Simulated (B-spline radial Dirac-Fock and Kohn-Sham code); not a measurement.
Method: relaxed Dirac-Fock hole states (ΔSCF) with Breit and QED corrections and a finite nucleus. Computed with a radial finite-basis atomic code. The model has no electron correlation.

Q: Identify the element and charge state from the binding energies below (tabulated ground configuration; the least bound level is included).

```
level  binding energy (eV)
   2s              10637.9
3p1/2               2320.3
3d3/2               1718.3
   4s                633.4
4d3/2                338.4
   5s                179.4
   4f                141.9
```

A: Yb⁸⁺: Z = 70 with 62 electrons, [Kr] 4d10 4f12 5s2 5p2.

Q: Identify the element and charge state from the binding energies below (tabulated ground configuration; the least bound level is included).

```
level  binding energy (eV)
   2s               6537.7
   3s               1985.4
3p1/2               1835.5
3p3/2               1764.7
3d3/2               1511.3
3d5/2               1496.5
   4s                875.2
```

A: Cs²⁵⁺: Z = 55 with 30 electrons, [Ar] 3d10 4s2.

Q: Identify the element and charge state from the binding energies below (tabulated ground configuration; the least bound level is included).

```
level  binding energy (eV)
   L2              21789.6
   L3              18573.4
   M1               7607.4
   M2               7270.5
   M3               6504.7
   M5               5822.8
 N4,5               2876.0
```

A: Ac⁵¹⁺: Z = 89 with 38 electrons, [Kr] 4d2.

Q: Identify the element and charge state from the binding energies below (tabulated ground configuration; the least bound level is included).

```
level  binding energy (eV)
2p1/2               5679.2
2p3/2               5331.2
3p1/2               1377.3
3d3/2               1047.9
   4s                517.9
4p3/2                442.7
   4d                349.5
```

A: Cs¹⁴⁺: Z = 55 with 41 electrons, [Kr] 4d5.

Q: Identify the element and charge state from the binding energies below (tabulated ground configuration; the least bound level is included).

```
level  binding energy (eV)
   2s              31279.2
2p3/2              23897.8
3p1/2               9245.2
3d5/2               6745.6
4p1/2               3757.4
4d3/2               2980.3
   4f               2489.8
```

A: No⁴⁷⁺: Z = 102 with 55 electrons, [Kr] 4d10 4f9.
